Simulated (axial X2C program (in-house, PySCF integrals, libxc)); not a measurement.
LvF⁻: cheaper levels and CCSD(T), with spin–orbit coupling

Computed with an in-house relativistic program for diatomic molecules. Two-component (2c) means X2C with spin–orbit coupling and atomic mean-field two-electron Coulomb and Gaunt terms. Basis: Lv dyall-acv3z [15s17p12d9f1g], F dyall-av3z [7s6p3d2f] (cores contracted in-house); Gaussian nuclei, density fitting, unrestricted open shells. Masses: Lv 293 u (mass number), F 18.998 u.

State: Ω = 0 (closed shell); fragments Lv + F-.

```csv
level,Re (Å),ωe (cm⁻¹),De (eV)
PBE0,2.380,326.0,1.48
HF,2.420,302.6,0.922
MP2,2.412,313.6,1.26
CCSD,2.413,310.8,1.36
r2SCAN,2.373,333.0,1.51
```

Correlated methods: 14 electrons correlated (number of frozen shells: Lv 6 s, 5 p, 4 d, 2 f; F 1 s), 276 virtual spin orbitals or spinors in MP2, 90 natural virtuals in coupled cluster.

CCSD(T), same Hamiltonian and basis:

Re = 2.416 Å, ωe = 312.8 cm⁻¹, De = 1.35 eV; T1 = 0.016 (Lee–Taylor normalisation).

Problem. Give the differences from CCSD(T) in the columns below.

Solution. 

```csv
level,ΔRe (Å),Δωe (cm⁻¹),ΔDe (eV)
PBE0,-0.036,13,0.13
HF,0.004,-10,-0.43
MP2,-0.004,1,-0.09
CCSD,-0.003,-2,0.01
r2SCAN,-0.043,20,0.16
```

Occupations by symmetry block were frozen at the best pattern of an incomplete PBE0 search. The closed shell is kept restricted, so the energy runs too high when the bond is stretched far. De is counted from the lowest determinant-based energies of the atoms at the same level, without counterpoise correction. Coupled cluster ran in a truncated set of natural virtual spinors; the MP2 energy of the rest was added. (T) has no such correction and the atoms are truncated less, which lowers De at CCSD(T) by a hundredth of an eV or more. Without a current term, density functionals place determinants with orbital angular momentum somewhat too high. The highest occupied level of some functionals is positive through self-interaction error; at Hartree–Fock it is bound. With the outer-core shells frozen, correlated bond lengths of heavy atoms tend to come out a few hundredths of an ångström too long. Hartree–Fock gets electron affinities wrong, so its lowest charge split need not be the true one. PBE0 can misorder states that lie within some tenths of an eV, so this need not be the ground state of the molecule. The nearest other 2c determinant of the search, Ω = 2, lies 0.21 eV up at the distance of the search.

Time and hardware: 5 timed runs behind this (inputs of 2 atoms) took 9 to 63 s of wall time each (median 11 s), on one thread of Arm Neoverse V1. The hosts were shared, so the times are rough.
